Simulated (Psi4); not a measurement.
C4H10O2, charge -1, doublet, at the geometry of the source list (a state made from the parent by changing its charge; the spin is typed, not shown lowest) (a gas-phase anion, which may not be bound at this level); PBE0/3-21G in Psi4 1.11.

A correct input:

Psi4 was given this input:
```
memory 2 GB

molecule mol {
-1 2
C     2.540900    0.444400   -0.008200
O     1.371000   -0.189800    0.435800
C     0.227600    0.170200   -0.311200
C    -0.973100   -0.566900    0.290400
C    -2.257100   -0.243000   -0.461300
O    -1.141400   -0.195200    1.639500
H     2.455200    1.535400    0.069300
H     3.346600    0.094800    0.633800
H     2.762000    0.183600   -1.050400
H     0.064200    1.257100   -0.250400
H     0.356900   -0.106400   -1.367600
H    -0.767400   -1.649000    0.231400
H    -2.455400    0.823400   -0.403200
H    -2.171600   -0.539500   -1.502400
H    -3.085100   -0.773700   -0.002300
H    -0.273400   -0.245600    2.056700
}

set {
  basis 3-21g
  reference uks
}

energy('pbe0')
print_variables()
```

It converges to -306.63910 Eh.

Edit:
```diff
 -1 2
-C     2.540900    0.444400   -0.008200
-O     1.371000   -0.189800    0.435800
-C     0.227600    0.170200   -0.311200
-C    -0.973100   -0.566900    0.290400
-C    -2.257100   -0.243000   -0.461300
-O    -1.141400   -0.195200    1.639500
-H     2.455200    1.535400    0.069300
-H     3.346600    0.094800    0.633800
-H     2.762000    0.183600   -1.050400
-H     0.064200    1.257100   -0.250400
-H     0.356900   -0.106400   -1.367600
-H    -0.767400   -1.649000    0.231400
-H    -2.455400    0.823400   -0.403200
-H    -2.171600   -0.539500   -1.502400
-H    -3.085100   -0.773700   -0.002300
-H    -0.273400   -0.245600    2.056700
+C     2.54090000    0.44440000   -0.00820000
+O     1.37100000   -0.18980000    0.43580000
+C     0.22760000    0.17020000   -0.31120000
+C    -0.97310000   -0.56690000    0.29040000
+C    -2.25710000   -0.24300000   -0.46130000
+O    -1.14140000   -0.19520000    1.63950000
+H     2.45520000    1.53540000    0.06930000
+H     3.34660000    0.09480000    0.63380000
+H     2,76200000    0.18360000   -1.05040000
+H     0.06420000    1.25710000   -0.25040000
+H     0.35690000   -0.10640000   -1.36760000
+H    -0.76740000   -1.64900000    0.23140000
+H    -2.45540000    0.82340000   -0.40320000
+H    -2.17160000   -0.53950000   -1.50240000
+H    -3.08510000   -0.77370000   -0.00230000
+H    -0.27340000   -0.24560000    2.05670000
 }
```

### Question
What does the program do after this edit?

### Answer
A coordinate of atom 9 has a decimal comma. The program stops before any SCF cycle: `qcelemental.exceptions.MoleculeFormatError: Unprocessable Molecule remnants under [psi4, xyz, xyz+, psi4+]:`.

Edit:
```diff
   reference uks
+  scf_type rijcosx
 }
```

### Question
What happens when this is run?

### Answer
scf_type has a value that isn't offered. The program stops before any SCF cycle: `Fatal Error: RIJCOSX is not a valid choice`.

Edit:
```diff
-energy('pbe0')
+energy('pe0')
 print_variables()
```

### Question
Predict the outcome of the edited job.

### Answer
The functional is misspelt as pe0. The program stops before any SCF cycle: `psi4.driver.p4util.exceptions.MissingMethodError: Method=pe0 is not available for any derivative level. Did you mean? mp10 mp20 mp30 mp40 mp50 mp60 mp70 mp80 mp90 pbeh pbe0 pbe ms0 wpbe0 pbe50 pbe02`.

Edit:
```diff
+symmetry d2h
 }
```

### Question
What does the program do after this edit?

### Answer
A point group was forced that the molecule lacks. The program stops before any SCF cycle: `Fatal Error: User specified point group (D2h) is not a subgroup of the highest`.

Edit:
```diff
-}
```

### Question
Predict the outcome of the edited job.

### Answer
The molecule block isn't closed. The program stops before any SCF cycle: `SyntaxError: '{' was never closed`.
